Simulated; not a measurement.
Input (CCSD(T)/def2-TZVPPD): A basis named .json is the Basis Set Exchange file of that set.

Input:
```yaml
crystal:
  periodic: [false, false, false]
  atoms:
    - {symbol: Li, position_ang: [0.00000000, 0.00000000, 0.00000000]}
basis:
  gaussian:
    orbitals: def2-TZVPPD.json
total_charge: 1
magnetization: {spin_polarized: false}
correlation: {method: ccsd_t, electrons: outside_noble_gas}
scf: {lower_state_search: full}
```

Output:

```
Functional definition: HF
integrals: 0.00 GiB planned
115 factors; integrals over basis functions are off by at most 1.7e-4 eV
mean field: 0.04 GiB planned
mean field evaluation 1: about -196.9117 eV, gradient 2.2e-2 eV
mean field evaluation 2: about -196.9117 eV, gradient 2.2e-2 eV
mean field evaluation 4: about -196.9117 eV, gradient 9.3e-7 eV
mean field -196.91172360 eV, -7.2363723707 hartree, gradient 9.3e-7 eV, S^2 0.000000; 0 other end points of the search recorded, 0 dependent functions left out
1 core orbitals not correlated
reference -196.91172360 eV, -7.2363723707 hartree; 0, 0 occupied and 21, 21 virtual orbitals, 115 factors
Total energy: -196.91172360 eV, -7.2363723707 hartree
```
